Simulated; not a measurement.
All-electron atom: Tm I in [Xe] 4f13 6s2. Calculated with a radial shooting solver on a logarithmic mesh with Libxc functionals: Dirac Kohn-Sham, BLYP, spin-unpolarised, spherical densities, finite nucleus; open shells fill j = l - 1/2 first; Fermi nuclear charge, rms radius 5.2256 fm.

Radial electron density D(r) = 4 pi r^2 rho(r):

r (bohr)  D(r) (e/bohr)
0.00136           9.326
0.001858          14.93
0.002518          23.05
0.00344           34.80
0.0047            50.14
0.006421          67.88
0.008772          84.59
0.01198           94.85
0.01637           94.51
0.02219           87.24
0.03031           86.27
0.04141           103.1
0.05657           122.7
0.07729           115.2
0.1056            95.39
0.1442            105.2
0.1955            106.4
0.2671            65.50
0.3649            54.44
0.4985            61.58
0.681             38.51
0.9303            19.20
1.271             11.65
1.723             5.556
2.353             1.863
3.215            0.8570
4.392            0.4819
6                0.1621
8.197           0.02451
11.2           0.001372

D(r) has 4 maxima, at r = 0.0138, 0.0618, 0.172, 0.464 bohr, and minima at 0.0267, 0.112, 0.329 bohr, inside which lie 2.01, 11.12, 29.60 electrons.

Cost: the calculation behind this took 0.48 s (wall time) on one thread (processor not recorded).
